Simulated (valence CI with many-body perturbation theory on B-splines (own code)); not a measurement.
The numbers below are computed, except where a source is named.
## Level structure of Mt⁵⁸⁺

Method: configuration interaction combined with many-body perturbation theory (CI+MBPT): five valence electrons over a frozen Dirac-Fock core [Kr] 4d10, a basis of 7 s, 7 p, 7 d, 7 f, 4 g, 2 h functions for each j, with the one-electron correlation potential Σ1, the two-electron term Σ2, the three-electron term Σ3, Breit, model QED; selected CI, second order for the rest, scaled by the run's own slope (own B-spline code, finite nucleus).

The last digits are not significant, and no measured levels were compared; by estimate large intervals hold to a few tenths of a per cent, small ones and those within an open d or f shell to about a per cent. Among the levels kept, up to 960 cm⁻¹ of a level comes from second order outside the variational space, and about a tenth of that is noise between levels of different J, which matters for small intervals. Only levels of the ground parity were solved; by the run's estimate the other parity begins above the list, which can be wrong where configurations are misplaced. The start configuration was taken from a lighter ion of the sequence.

Levels 136 to 180 of 192, with energies above the lowest level, (4f5/2^5) J=5/2. "Leading %" is the weight of the configuration and term that name the level; weights of strongly mixed levels are sums over their largest components and can fall short. In the jj column 3d3/2^4 stands for four electrons in 3d with j = 3/2.

| No. | Configuration | Term | J | E (cm⁻¹) | Leading % | g | Leading jj |
| --- | --- | --- | --- | --- | --- | --- | --- |
| 136 | 4f5 | 4F° | 3/2 | 1121800 | 44 | 0.967 | 4f5/2^2 4f7/2^3 (96 %) |
| 137 | 4f5 | 2I° | 11/2 | 1128900 | 50 | 1.062 | 4f5/2^2 4f7/2^3 (98 %) |
| 138 | 4f5 | 4G° | 5/2 | 1141200 | 26 | 1.001 | 4f5/2^2 4f7/2^3 (93 %) |
| 139 | 4f5 | 2K° | 13/2 | 1143800 | 50 | 1.004 | 4f5/2^2 4f7/2^3 (91 %) |
| 140 | 4f5 | 2P° | 1/2 | 1153600 | 49 | 0.439 | 4f5/2^2 4f7/2^3 (75 %) |
| 141 | 4f5 | 2G° | 7/2 | 1157200 | 46 | 1.041 | 4f5/2^2 4f7/2^3 (82 %) |
| 142 | 4f5 | 2K° | 15/2 | 1167700 | 39 | 1.079 | 4f5/2 4f7/2^4 (51 %) |
| 143 | 4f5 | 2H° | 9/2 | 1174500 | 44 | 1.037 | 4f5/2^2 4f7/2^3 (84 %) |
| 144 | 4f5 | 4I° | 13/2 | 1177200 | 41 | 1.087 | 4f5/2 4f7/2^4 (94 %) |
| 145 | 4f5 | 2K° | 15/2 | 1178500 | 45 | 1.072 | 4f5/2^2 4f7/2^3 (53 %) |
| 146 | 4f5 | 4G° | 7/2 | 1180300 | 45 | 1.030 | 4f5/2^2 4f7/2^3 (92 %) |
| 147 | 4f5 | 2F° | 5/2 | 1183000 | 74 | 0.932 | 4f5/2^2 4f7/2^3 (74 %) |
| 148 | 4f5 | 2D° | 3/2 | 1201300 | 48 | 1.089 | 4f5/2^2 4f7/2^3 (63 %) |
| 149 | 4f5 | 4K° | 17/2 | 1201800 | 46 | 1.098 | 4f5/2 4f7/2^4 (99 %) |
| 150 | 4f5 | 4G° | 7/2 | 1209500 | 31 | 1.012 | 4f5/2 4f7/2^4 (92 %) |
| 151 | 4f5 | 2M° | 19/2 | 1213000 | 43 | 1.073 | 4f5/2 4f7/2^4 (99 %) |
| 152 | 4f5 | 2N° | 21/2 | 1213700 | 51 | 1.051 | 4f5/2 4f7/2^4 (99 %) |
| 153 | 4f5 | 4G° | 11/2 | 1214100 | 36 | 1.179 | 4f5/2 4f7/2^4 (93 %) |
| 154 | 4f5 | 2H° | 9/2 | 1216100 | 22 | 1.079 | 4f5/2 4f7/2^4 (91 %) |
| 155 | 4f5 | 4D° | 1/2 | 1242100 | 52 | 0.542 | 4f5/2 4f7/2^4 (80 %) |
| 156 | 4f5 | 2G° | 9/2 | 1242500 | 50 | 1.056 | 4f5/2^2 4f7/2^3 (75 %) |
| 157 | 4f5 | 4D° | 5/2 | 1243700 | 35 | 1.231 | 4f5/2 4f7/2^4 (93 %) |
| 158 | 4f5 | 2H° | 11/2 | 1249100 | 42 | 1.093 | 4f5/2 4f7/2^4 (50 %) |
| 159 | 4f5 | 2P° | 3/2 | 1249500 | 50 | 1.180 | 4f5/2^2 4f7/2^3 (66 %) |
| 160 | 4f5 | 2I° | 13/2 | 1249900 | 42 | 1.078 | 4f5/2 4f7/2^4 (97 %) |
| 161 | 4f5 | 2H° | 11/2 | 1261800 | 28 | 1.066 | 4f5/2 4f7/2^4 (54 %) |
| 162 | 4f5 | 2H° | 9/2 | 1271200 | 25 | 1.021 | 4f5/2 4f7/2^4 (80 %) |
| 163 | 4f5 | 2K° | 15/2 | 1271700 | 52 | 1.039 | 4f5/2 4f7/2^4 (92 %) |
| 164 | 4f5 | 2F° | 7/2 | 1273400 | 50 | 1.092 | 4f5/2 4f7/2^4 (90 %) |
| 165 | 4f5 | 2F° | 5/2 | 1280700 | 49 | 0.957 | 4f5/2 4f7/2^4 (97 %) |
| 166 | 4f5 | 2D° | 3/2 | 1282500 | 30 | 1.301 | 4f5/2 4f7/2^4 (84 %) |
| 167 | 4f5 | 2H° | 9/2 | 1286900 | 38 | 0.996 | 4f5/2 4f7/2^4 (89 %) |
| 168 | 4f5 | 2P° | 3/2 | 1297900 | 40 | 1.020 | 4f5/2 4f7/2^4 (71 %) |
| 169 | 4f5 | 2F° | 5/2 | 1299700 | 23 | 1.122 | 4f5/2 4f7/2^4 (92 %) |
| 170 | 4f5 | 2H° | 11/2 | 1309900 | 53 | 1.054 | 4f5/2 4f7/2^4 (96 %) |
| 171 | 4f5 | 2I° | 13/2 | 1316000 | 30 | 1.062 | 4f5/2 4f7/2^4 (96 %) |
| 172 | 4f5 | 2F° | 7/2 | 1326000 | 18 | 1.135 | 4f5/2 4f7/2^4 (89 %) |
| 173 | 4f5 | 2D° | 5/2 | 1347500 | 53 | 1.057 | 4f5/2^2 4f7/2^3 (79 %) |
| 174 | 4f5 | 2F° | 7/2 | 1351800 | 60 | 1.116 | 4f5/2^2 4f7/2^3 (61 %) |
| 175 | 4f5 | 2H° | 11/2 | 1359200 | 54 | 1.052 | 4f5/2 4f7/2^4 (92 %) |
| 176 | 4f5 | 2G° | 7/2 | 1361200 | 28 | 1.087 | 4f5/2 4f7/2^4 (77 %) |
| 177 | 4f5 | 2L° | 17/2 | 1361900 | 56 | 1.044 | 4f5/2 4f7/2^4 (97 %) |
| 178 | 4f5 | 2I° | 13/2 | 1372000 | 48 | 1.050 | 4f5/2 4f7/2^4 (97 %) |
| 179 | 4f5 | 4F° | 9/2 | 1377200 | 27 | 1.139 | 4f5/2 4f7/2^4 (96 %) |
| 180 | 4f5 | 2K° | 15/2 | 1384300 | 51 | 1.057 | 4f5/2 4f7/2^4 (95 %) |

Where two levels of one J and parity lie close, their mixing, g and order are uncertain.

Timing: the run behind this took 6 min on one thread of Intel Xeon at 2.3 GHz. The host was shared, so the time is rough.
